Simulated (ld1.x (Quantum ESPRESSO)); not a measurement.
# Configuration tests for Eu (TM)

```json
{
  "Element": "europium",
  "Generator": "ld1.x (Quantum ESPRESSO) 7.5",
  "Type": "norm-conserving Troullier–Martins (Kleinman–Bylander form)",
  "Functional": "PBE",
  "Relativity": "fully relativistic",
  "Frozen core": "[Kr] 4d10",
  "Valence charge": "17",
  "Reference configuration": "4f7 5s2 5p6 5d0 6s0.5 6p0 (charge +1.5)",
  "Partial waves": "5p (bound): rc 2.35 bohr; 5d (bound, empty): rc 2.30 bohr; 4f (bound): rc 1.45 bohr; 5s (bound): rc 2.20 bohr",
  "Local potential": "the s channel",
  "Core correction": "a·sin(br)/r model core, default radius (core density twice the valence density)"
}
```

Open shells are filled in proportion to 2j + 1 (rel_dist='average').

Occupied shells without a wave of their own: 6s. They enter only through the test configuration that unscreens the potential, and ld1.x also counts them in the model core charge.

Energies are relative to the spin-unpolarised reference configuration 4f7 5s2 5p6 5d0 6s0.5 6p0; without spin polarisation the order of configurations can differ from experiment. Not all tests gave a result: 3 of 7 tests not solved or not reliable. Left out of the table: 4f7 5s2 5p6 5d0 6s2 6p0 (pseudo-atom not self-consistent, printed error -2475 eV); 4f7 5s2 5p6 5d0 6s0 6p0 (solver errors, printed error -738 meV); 4f6 5s2 5p6 5d1 6s2 6p0 (pseudo-atom not self-consistent, printed error -2506 eV).

ld1.x takes every shell without a wave as core, so the model core holds the 6s electrons as well and exchange and correlation see them twice. This cancels in the reference configuration, but the file is broken for other ones, and its errors say nothing about a proper core correction.

```csv
valence configuration,charge,ΔE all-electron (eV),error AE − PS (meV)
4f7 5s2 5p6 5d0 6s1 6p0,+1,-4.927,+527
4f6 5s2 5p6 5d0 6s2 6p0,+1,-1.474,+2724
4f6 5s2 5p6 5d1 6s1 6p0,+1,-1.059,+864
4f7 5s2 5p5 5d0 6s2 6p0,+1,18.010,+2099
```

Levels in the configuration 4f6 5s2 5p6 5d0 6s2 6p0:

```json
{"level": "4f j=5/2", "all-electron (eV)": "-17.312", "pseudo (eV)": "-14.887"}
{"level": "4f j=7/2", "all-electron (eV)": "-16.637", "pseudo (eV)": "-14.227"}
{"level": "5s j=1/2", "all-electron (eV)": "-56.726", "pseudo (eV)": "-55.147"}
{"level": "5p j=1/2", "all-electron (eV)": "-37.929", "pseudo (eV)": "-36.363"}
{"level": "5p j=3/2", "all-electron (eV)": "-33.798", "pseudo (eV)": "-32.269"}
{"level": "6s j=1/2", "all-electron (eV)": "-10.072", "pseudo (eV)": "-10.979"}
```

These tests converged, but a pseudo level misses the all-electron one widely, so the file describes the atom poorly there or has found another state: 4f6 5s2 5p6 5d0 6s2 6p0: 4f by 2.4 eV.

A Bessel basis up to 400 Ry misses an occupied level by 0.29 Ry, so cutoffs and ghosts were not judged. The potential misses its own reference levels by up to 1.3 eV, so it is not fit for use.

Timing: the calculation behind this took 9.1 s on one thread (processor not recorded).
